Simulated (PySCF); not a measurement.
PySCF was given this input:
```python
from pyscf import gto, scf, dft

mol = gto.M(
    atom='''
C    -3.87859876    0.56907484   -0.23906773
C    -2.69519585   -0.32943690    0.01157181
C    -1.35165221    0.36119849   -0.07247986
C    -0.15743745   -0.53991423    0.16191148
O     0.98070711    0.29253839    0.42395932
C     2.14111931   -0.14015631   -0.02975134
C     3.30062485    0.70906270    0.41729083
O     2.26579798   -1.11327316   -0.72891355
H    -3.76309220    1.14165276   -1.15883222
H    -4.79595382   -0.01498766   -0.27916002
H    -4.01481834    1.30056336    0.56297046
H    -2.82366548   -0.83627884    0.97736436
H    -2.70688169   -1.15499881   -0.71818678
H    -1.31799885    1.16739233    0.67568311
H    -1.22772050    0.87440248   -1.03385711
H    -0.31201660   -1.19799783    1.02569627
H     0.09117320   -1.17675346   -0.70374835
H     2.93378746    1.67941786    0.74147963
H     4.01827272    0.80078337   -0.39478626
H     3.79371392    0.20371123    1.24815944
''',
    basis='sto-3g',
    charge=1,
    spin=1,
    verbose=4,
)

mf = dft.UKS(mol)
mf.xc = 'camb3lyp'
mf = mf.density_fit(auxbasis='def2-universal-jkfit')
mf.kernel()
```

Q: Give the HOMO energy at the level DF-CAMB3LYP/STO-3G (PySCF).

A: -12.93 eV

Q: Estimate the nuclear repulsion energy that DF-CAMB3LYP/STO-3G returns for this input.

A: 379.1305 Eh

Q: What is the computed Mulliken (on the basis functions themselves) charges in atom order (DF-CAMB3LYP/STO-3G)?

A: C1 -0.23, C2 -0.13, C3 -0.14, C4 -0.04, O5 -0.07, C6 0.36, C7 -0.24, O8 0.08, H9 0.09, H10 0.10, H11 0.09, H12 0.09, H13 0.08, H14 0.11, H15 0.10, H16 0.14, H17 0.11, H18 0.17, H19 0.16, H20 0.17

These values belong to the state on which the SCF converged, which isn't shown to be the lowest.
